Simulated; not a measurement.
System: C2H10O2Si2, net charge 0, singlet state. SMILES: C[Si](C)(O[SiH3])O

Atoms: C1, Si2, C3, O4, O5, Si6, H7, H8, H9, H10, H11, H12, H13, H14, H15, H16. Bonds: C1-Si2, C1-H7, C1-H8, C1-H9, Si2-C3, Si2-O4, Si2-O5, C3-H10, C3-H11, C3-H12, O4-H13, O5-Si6, Si6-H14, Si6-H15, Si6-H16.

Optimised bond lengths (Å) and angles (degrees) at several levels: PBE/def2-TZVP with the program; PBE0/def2-TZVP with the program; wB97X-V/def2-TZVP with the program.

| coordinate | PBE/def2-TZVP | PBE0/def2-TZVP | wB97X-V/def2-TZVP |
|---|---|---|---|
| C1-Si2 | 1.865 | 1.854 | 1.856 |
| C1-H7 | 1.100 | 1.093 | 1.094 |
| Si2-C3 | 1.870 | 1.859 | 1.860 |
| Si2-O4 | 1.668 | 1.649 | 1.653 |
| Si2-O5 | 1.663 | 1.644 | 1.647 |
| C3-H12 | 1.100 | 1.094 | 1.095 |
| O4-H13 | 0.969 | 0.958 | 0.960 |
| O5-Si6 | 1.650 | 1.632 | 1.637 |
| Si2-C1-H7 | 110.8 | 110.8 | 110.9 |
| Si2-C1-H8 | 110.8 | 110.7 | 110.7 |
